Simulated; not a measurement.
Results of a calculation; reference values are marked as such.
The iridium ion Ir3+, 74 electrons, occupied as [Kr] 4d10 4f14 5s2 5p5 5d6 6s1 (not the ground configuration). Level of theory: scalar-relativistic Kohn-Sham, r2SCAN, spin-polarised, spherical densities, finite nucleus; open shells are filled with parallel spins first (spin-orbit coupling, left out, can overturn this in heavy ions); meta-GGA in the generalised Kohn-Sham scheme; Fermi nuclear charge, rms radius 5.4032 fm (a radial shooting solver on a logarithmic mesh with Libxc functionals).

X-ray form factor f0, the Fourier transform of the density (f0(0) = 74):

sin(theta)/lambda (1/angstrom),f0 (electrons)
0.05,73.274
0.1,71.244
0.15,68.284
0.2,64.826
0.25,61.223
0.3,57.699
0.4,51.261
0.5,45.737
0.6,41.003
0.8,33.284
1,27.287
1.25,21.826
1.5,18.265
2,14.353

Time and hardware: the run behind this took 0.47 s (wall time) on one thread (processor not recorded).
